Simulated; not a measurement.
Gas-phase electronic energies from the program, PBE0-D4/def2-TZVP geometries. CBS: MP2 limit from def2 TZ/QZ plus the TZ coupled-cluster correction, frozen cores. DFT in def2-TZVPP. For Ge outer-core shells are correlated without core-valence functions, which leaves a few kJ/mol of doubt a bond. Scalar relativity is left out up to krypton. Each species was taken in one conformer, which may not be the lowest.

`NC[CH2][GeH3]` + `FC#CS` → `FC#[C][GeH3]` + `NCCS`  (formal exchange of groups at a Ge–C bond)

CCSD(T)/CBS gives -0.47 eV.

(1) Another level gave -0.35 eV. Which?
A. SCS-MP2/def2-TZVPP
B. PBE/def2-TZVPP
C. ωB97X-V/def2-TZVPP
D. r2SCAN/def2-TZVPP

Largest T1 diagnostic among the species: 0.013.

Answers

(1) B. PBE -0.35, ωB97X-V -0.46, r2SCAN -0.42, SCS-MP2/def2-TZVPP -0.50 eV.

From PBE to PBE0 (25 % exact exchange), in def2-TZVPP and without D4, ΔE moves by −0.05 eV. In def2-TZVPP, CCSD(T) changes the Hartree–Fock value by +0.07 eV (the triples alone add +0.00 eV) and MP2 changes it by +0.08 eV.

CCSD(T)/CBS has its own doubt, a few kJ/mol and more with outer-core shells, so smaller differences from it don't rank the levels.

Wall-clock times of runs on species here (5 to 13 atoms): PBE0-D4/def2-TZVPP single point (4 runs), 1.2 to 3.3 s each; CCSD(T)/def2-TZVPP single point (4 runs), 15 s to 4.6 min each. They ran on 2 to 4 threads of various AMD EPYC, Arm Neoverse and Intel Xeon processors. The hosts were shared, so the times are rough. The program was a development build.
